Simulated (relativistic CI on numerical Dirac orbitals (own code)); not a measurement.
Calculated at this level of theory: Dirac-Coulomb-Breit CI, orbitals from a KLI potential per configuration, model QED (radiative potential, 1s self-energy scaled to tabulated hydrogen-like ionisation energies), unscaled Slater integrals (own radial code, finite nucleus).

The strongest absorption lines from the ground level of an ion, among the configurations computed and to levels below about 1490 eV (vacuum wavelength in Å, gf): 13.764 (2), 13.800 (2.5), 13.829 (3.7), 15.456 (0.76), 29.905 (2.8), 30.343 (1.4), 32.241 (0.21), 46.759 (0.074).

Question: Which ion is it?
A. Rf71+
B. Lv81+
C. Rf69+
D. Rf67+

Answer: C. Rf69+ has 35 electrons and the ground level 4s2 4p5 2P°_3/2; the strongest line goes to 4s2 4p4 4d 2D_5/2. The pattern of lines fixes the number of electrons, and along that sequence the line energies rise steadily with the charge (about as its square where n changes within one kind of shell, about linearly where n is kept but much faster in heavy ions where fine structure, which grows about as Z⁴, sets the gap, and irregularly where shells cross), which fixes Z. Configurations outside the model, such as inner-shell arrays, can give stronger lines. At this charge energies of transitions that change n are usually good to better than 1 %, and those within a shell (Δn = 0) to a few per cent.

LS names give the leading component of a level, which can be under half, so a name can repeat, a term be missing and a line seem to break the LS rules.

Run time: the run behind this took 1.6 s on one thread of Arm Neoverse V2. The host was shared with other jobs.
